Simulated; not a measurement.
Values are calculated unless marked as measured or tabulated.
Question: Valence configurations of the uranium ion U3+ (all share [Rn]). Code: a radial shooting solver on a logarithmic mesh with Libxc functionals. Model: scalar-relativistic Kohn-Sham, BLYP, spin-polarised, spherical densities, finite nucleus; open shells are filled with parallel spins first (spin-orbit coupling, left out, can overturn this in heavy ions); Fermi nuclear charge, rms radius 5.8571 fm. Order these by energy: 5f2 6d1; 5f2.5 6d0.5; 5f3; 5f1.5 6d0.5 7p1; 5f1 7p2; 5f1.5 6d1.5; 5f2 7s1; 5f2 7s0.5 7p0.5; 5f2.5 7s0.5; 5f0.5 6d2.5.

Answer: From the lowest, in eV above it: 5f3 0.000; 5f2.5 6d0.5 2.090; 5f2.5 7s0.5 2.424; 5f2 6d1 4.663; 5f2 7s1 5.666; 5f1.5 6d1.5 7.740; 5f2 7s0.5 7p0.5 8.829; 5f0.5 6d2.5 15.478; 5f1.5 6d0.5 7p1 15.541; 5f1 7p2 28.512. NIST lists [Rn] 5f3 as the ground configuration; this level of theory agrees among the configurations tried. The energies are those of spherical high-spin densities, not of single terms.

Cost: 10 timed runs behind this took 0.31 to 0.34 s of wall time each (median 0.33 s), on one thread (processor not recorded).
